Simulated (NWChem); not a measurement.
# InH4SCl; SMILES of its parts S.[Cl][InH2]

```xyz
7

In     0.6730     0.4253    -0.0063
H      1.3474     0.5013    -1.5816
H      1.3289     0.4428     1.5817
Cl    -1.6603     1.0605    -0.0052
S     -0.3420    -2.2467    -0.0460
H     -0.4603    -2.3286     1.2978
H     -1.4947    -1.5361    -0.1657
```
Atoms are numbered in this order, from 1.

All runs: NWChem. Structure relaxed at the PBE0/def2-SVP (def2 core potentials past Kr) level. B3LYP is NWChem's, with the RPA form of VWN correlation.

For level B3LYP/STO-3G, non-relativistic:

- highest occupied level (eV) = -4.35
- orbital gap (eV) = 7.37
- dipole (D) = 4.30

Q: How do the values read with level B3LYP/3-21G, non-relativistic instead?

A: The highest occupied level (eV) is -7.60, the orbital gap (eV) is 6.54 and the dipole (D) is 3.51.
